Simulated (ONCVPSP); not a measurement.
Pseudopotential generation for titanium (Ti): ONCV, PBEsol, scalar-relativistic.

| Property | Result |
| --- | --- |
| Element | titanium |
| Generator | ONCVPSP 4.0.1 |
| Type | optimised norm-conserving Vanderbilt (ONCV) |
| Functional | PBEsol |
| Relativity | scalar-relativistic |
| Frozen core | [Ar] |
| Valence charge | 4 |
| Reference configuration | 3d2 4s1 (charge +1) |
| Partial waves | 4s: rc 2.30 bohr, ncon 3, nbas 7, qcut 3.4 1/bohr, 2 projectors, debl 1.7 Ha; p scattering state at 0.08 Ha: rc 2.15 bohr, ncon 4, nbas 7, qcut 4.5 1/bohr, 2 projectors, debl 3.9 Ha; 3d: rc 1.85 bohr, ncon 4, nbas 9, qcut 7.8 1/bohr, 2 projectors, debl 1.6 Ha |
| Local potential | polynomial inside 1.60 bohr (lpopt 5, dvloc0 -1 Ha) |
| Core correction | Teter function, fcfact 4.75, rcfact 1.6 |

All-electron outer shells of the reference configuration (PBEsol, scalar-relativistic, ld1.x):

```csv
shell,level (eV),outermost node (bohr),outermost maximum (bohr)
3p,-46.07,0.37,0.90
3d,-11.39,–,0.98
4s,-10.35,1.24,2.74
```

(1) Estimate the cutoffs (Ha) at which the residual kinetic energy of the hardest occupied pseudo-wave falls to 1 and 0.1 mHa per electron.

(2) What does a ghost test show?

(3) Which valence shell sets the plane-wave cutoff?

Results:

(1) 25 Ha and 28 Ha.

(2) Ghosts flagged at negative energy: s at -41.7 eV, p at -14.7 eV; no localised positive-energy state flagged. A true bound ghost makes a file unfit for plane-wave use.

(3) 3d: 25 Ha for 1 mHa per electron, against 3 Ha for 4s.

Its largest configuration-test error is -70 meV (3d2 4s2). 3 of 4 tests not solved or not reliable.

The ONCVPSP run behind this took 3.1 s of wall time on one thread (processor not recorded).
